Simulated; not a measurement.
Consider the redistribution: `C=C([SiH3])[SiH2][SiH3]` + `F[SiH3]` → `F[SiH2][SiH3]` + `C=C([SiH3])[SiH3]`.

Isolated molecules relaxed with PBE0-D4/def2-TZVP; ΔE leaves out vibrations. CBS: MP2 limit from def2 TZ/QZ plus the TZ coupled-cluster correction, frozen cores. This one scheme is used for every species. Functionals use def2-TZVPP. B3LYP here is the variant with VWN-RPA as its local correlation; programs differ in this. Each species was taken in one conformer, which may not be the lowest.

```
             level  ΔE (kJ/mol)  difference from CCSD(T)/CBS
            PBE-D4          8.5                         -1.5
         r2SCAN-D4          8.4                         -1.6
          B3LYP-D4          9.2                         -0.8
           ωB97X-V          7.5                         -2.5
           ωB97M-V          8.2                         -1.8
               PBE          4.9                         -5.1
              PBE0          5.9                         -4.1
     HF/def2-TZVPP          3.9                         -6.1
    MP2/def2-TZVPP         13.0                          3.0
SCS-MP2/def2-TZVPP         11.0                          1.0
   CCSD/def2-TZVPP          9.2                         -0.8
     HF/def2-QZVPP          3.8                         -6.2
    MP2/def2-QZVPP         12.7                          2.7
SCS-MP2/def2-QZVPP         10.6                          0.6
      HF/CBS(def2)          3.8                         -6.2
     MP2/CBS(def2)         12.6                          2.6
       CCSD(T)/CBS         10.0                            0
```

Largest T1 diagnostic among the species: 0.013.

The D4 term adds +5.6 kJ/mol with B3LYP and +3.5 kJ/mol with PBE0; it sums over pairs of atoms, weighted by their polarisabilities, and B3LYP, whose exchange is more repulsive, gets the larger term. In def2-TZVPP, CCSD(T) changes the Hartree–Fock value by +6.6 kJ/mol (the triples alone add +1.4 kJ/mol) and MP2 changes it by +9.2 kJ/mol.

CCSD(T)/CBS has its own doubt, a few kJ/mol and more with outer-core shells, so smaller differences from it don't rank the levels.

Wall times of runs on species here (5 to 15 atoms): PBE-D4/def2-TZVPP single point (4 runs), 0.65 to 2.4 s each on 2 to 4 threads, plus one NVIDIA H100 GPU for one of the runs; wB97X-V/def2-TZVPP single point (4 runs), 2 to 7 s each on 2 to 4 threads, plus one NVIDIA H100 GPU for one of the runs; MP2/def2-QZVPP single point (3 runs), 5.5 to 21 s each on 2 to 4 threads, plus one NVIDIA H100 GPU for one of the runs; PBE0-D4/def2-TZVP vibrational analysis (2 runs), 7.5 to 40 s each on 2 threads. They ran on AMD EPYC 7R13 or Arm Neoverse V2 (where recorded). Some hosts and some GPUs were shared, so the times are rough. The program was a development build.
